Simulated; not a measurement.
`OCC[SiH2]Cl` and `NBC[SiH2]Cl` differ in one atom or group.

PBE0-D4/def2-TZVP geometries, multiplicity 1. Each molecule was computed in one conformer, which needn't be the lowest.

```tsv
property	`OCC[SiH2]Cl`
LUMO energy (B3LYP/def2-TZVPP) / eV	0.06
LUMO energy (PBE/def2-TZVPP) / eV	-0.60
LUMO energy (PBE0/def2-TZVPP) / eV	0.28
size of the dipole moment (B3LYP/def2-TZVPP) / D	1.30
LUMO energy (ωB97M-V/def2-TZVPP) / eV	2.02
HOMO–LUMO gap (ωB97M-V/def2-TZVPP) / eV	12.37
```

Task: What does the change do to each property? (Estimate.)

Result: Computed: 
| property | `NBC[SiH2]Cl` | shift |
| --- | --- | --- |
| LUMO energy (B3LYP/def2-TZVPP) / eV | -0.02 | -0.08 |
| LUMO energy (PBE/def2-TZVPP) / eV | -0.75 | -0.15 |
| LUMO energy (PBE0/def2-TZVPP) / eV | 0.19 | -0.09 |
| size of the dipole moment (B3LYP/def2-TZVPP) / D | 1.66 | 0.36 |
| LUMO energy (ωB97M-V/def2-TZVPP) / eV | 2.04 | 0.02 |
| HOMO–LUMO gap (ωB97M-V/def2-TZVPP) / eV | 12.55 | 0.18 |

With PBE0 the HOMO falls by 0.26 eV and the LUMO falls by 0.09 eV, so the gap widens by about 0.17 eV. PBE moves the HOMO by -0.57 eV and ωB97M-V by -0.16 eV. Dipoles are sizes alone; their direction can turn.

B3LYP here is the variant with VWN-RPA as its local correlation; programs differ in this.

Positive LUMOs are unbound, so they and the gaps depend on the basis.

Wall-clock times of runs on species here (12 atoms): PBE0-D4/def2-TZVPP single point (2 runs), 3.5 to 3.6 s each; wB97M-V/def2-TZVPP single point (2 runs), 13 to 14 s each; PBE0-D4/def2-TZVP relaxation (2 runs), 22 to 66 s each; PBE0-D4/def2-TZVP vibrational analysis, 3.6 min. They ran on 4 threads of Arm Neoverse V1 (where recorded). Some hosts were shared, so the times are rough. The program was a development build.
